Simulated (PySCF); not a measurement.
# Ra⁺: excitation energy

Ra⁺ [Rn] 7s1 (2S) → Ra⁺ [Rn] 6d1 (2D), as a difference of total energies. Calculation: PySCF 2.14, in aug-cc-pVTZ-X2C (10s9p7d4f, 100 functions); the spin-free X2C one-electron Hamiltonian (Gaussian nucleus). The calculations carry no spin-orbit coupling.

| method | excitation energy (eV) |
| --- | --- |
| UHF | 1.609 |
| LDA | 1.559 |
| PBE | 1.396 |
| PBE0 | 1.382 |
| r2SCAN | 1.254 |

For comparison: 1.622 eV (measured; NIST levels, between the centres of gravity of the two terms).
